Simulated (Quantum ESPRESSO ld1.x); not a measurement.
Results of a calculation; reference values are marked as such.
Isoelectronic series with 19 electrons, each ion in its NIST ground configuration. Level of theory: Dirac Kohn-Sham, revPBE, spin-unpolarised, spherical densities, point nucleus; open shells fill j = l - 1/2 first (ld1.x of Quantum ESPRESSO 7.5). Total energies (hartree) and mean radii <r> (bohr):

ion	configuration	E (hartree)	3p3/2	3p1/2	3s1/2
K	[Ar] 4s1	-602.208	1.436	1.427	1.269
Cr5+	[Ar] 3d1	-1044.435	0.8966	0.8899	0.8608
Cu10+	[Ar] 3d1	-1616.584	0.6519	0.6454	0.6457
Se15+	[Ar] 3d1	-2320.212	0.5136	0.5069	0.5162
Ru25+	[Ar] 3d1	-4132.98	0.3611	0.3534	0.3666
In30+	[Ar] 3d1	-5249.39	0.3142	0.3060	0.3193
Xe35+	[Ar] 3d1	-6511.93	0.2780	0.2691	0.2821
Pr40+	[Ar] 3d1	-7926.35	0.2491	0.2395	0.2520
Gd45+	[Ar] 3d1	-9499.48	0.2255	0.2151	0.2271
Tm50+	[Ar] 3d1	-11239.52	0.2058	0.1946	0.2061
W55+	[Ar] 3d1	-13156.31	0.1891	0.1771	0.1881
Au60+	[Ar] 3d1	-15261.79	0.1748	0.1619	0.1724
Po65+	[Ar] 3d1	-17570.59	0.1624	0.1486	0.1586
Ac70+	[Ar] 3d1	-20100.87	0.1514	0.1367	0.1462
Pu75+	[Ar] 3d1	-22875.63	0.1418	0.1259	0.1350
Es80+	[Ar] 3d1	-25924.63	0.1331	0.1161	0.1249

Timing: 16 timed runs behind this needed 0.74 to 1.8 s of wall time each (median 1.3 s), on one thread (processor not recorded).
